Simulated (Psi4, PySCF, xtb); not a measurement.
Approach curve of the dimer CrO3 ··· CO (SMILES [O]=[Cr](=[O])=[O] and [C-]#[O+]), singlet. Monomers: optimised at B3LYP-D3(BJ) (def2-TZVP), held rigid. Orientation: lowest of the rigid-body minima from ten starts at GFN2-xTB (searched outside a hard wall at short contacts). R is the distance of the centres of mass, along which the second monomer moves. The shortest distances reach bonding range, where SAPT0 and rigid monomers are unreliable.

Levels of theory: GFN1-xTB (xtb); RKS-B3LYP/6-31G* = restricted B3LYP/6-31G*, spherical d, no counterpoise correction (PySCF 2.14.0); RKS-LDA (SVWN5)/6-31G* = restricted LDA (SVWN5)/6-31G*, spherical d, no counterpoise correction in PySCF 2.14.0; wB97X-D/def2-TZVP, counterpoise-corrected (Psi4).

Interaction energies in kcal/mol; the last columns give the difference from wB97X-D:

| R / Å | GFN1-xTB | RKS-B3LYP/6-31G* | RKS-LDA (SVWN5)/6-31G* | wB97X-D/def2-TZVP | GFN1-xTB − wB97X-D/def2-TZVP | RKS-B3LYP/6-31G* − wB97X-D/def2-TZVP | RKS-LDA (SVWN5)/6-31G* − wB97X-D/def2-TZVP |
|---|---|---|---|---|---|---|---|
| 2.67 | -61.86 | -24.82 | -43.85 | -20.16 | -41.70 | -4.67 | -23.69 |
| 2.88 | -58.26 | -26.73 | -41.44 | -22.25 | -36.01 | -4.48 | -19.18 |
| 3.05 | -53.24 | -23.90 | -35.69 | -19.59 | -33.65 | -4.31 | -16.10 |
| 3.40 | -42.59 | -16.28 | -23.46 | -12.57 | -30.02 | -3.71 | -10.89 |
| 3.65 | -35.96 | -11.96 | -16.86 | -8.82 | -27.13 | -3.13 | -8.03 |
| 4.20 | -23.07 | -6.06 | -8.08 | -4.23 | -18.84 | -1.83 | -3.85 |
| 4.86 | -12.65 | -2.84 | -3.54 | -1.89 | -10.77 | -0.95 | -1.65 |
| 5.87 | -6.73 | -1.10 | -1.26 | -0.68 | -6.05 | -0.41 | -0.58 |
| 7.14 | -5.72 | -0.31 | -0.35 | -0.25 | -5.47 | -0.06 | -0.10 |

GFN1-xTB is furthest from wB97X-D/def2-TZVP at 2.67 (-41.70 kcal/mol, below); its mean absolute difference over the points is 23.29 kcal/mol.

RKS-B3LYP/6-31G* is furthest from wB97X-D/def2-TZVP at 2.67 (-4.67 kcal/mol, below); its mean absolute difference over the points is 2.62 kcal/mol.

RKS-LDA (SVWN5)/6-31G* is furthest from wB97X-D/def2-TZVP at 2.67 (-23.69 kcal/mol, below); its mean absolute difference over the points is 9.34 kcal/mol.
